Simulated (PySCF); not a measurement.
Computed IR spectrum (relative IR intensity) of a molecule C₅H₆O₂. Geometry: PBE-D3(BJ)/def2-SVP. Other conformers were not sampled. Computed with PBE-D3(BJ)/def2-SVP in PySCF. No scaling factor is applied to the harmonic values.

ν (cm⁻¹): 173 (vw), 330 (vw), 639 (w), 658 (w), 684 (w), 802 (w), 825 (w), 907 (vw), 967 (m), 992 (vw), 1081 (vs), 1110 (vw), 1137 (w), 1276 (m), 1352 (w), 1364 (w), 1367 (w), 2879 (s), 2896 (m), 2949 (m), 2965 (w), 3409 (m) (against the strongest line: vs over 80 %, s over 45 %, m over 15 %, w over 4 %, vw less)

Task: Which structure fits?
A. C#CCC1OCO1
B. C#CC1(C)OCO1
C. Cc1coc(O)c1
D. C=C1O[C@H](C)C1=O

Result: A, C#CCC1OCO1
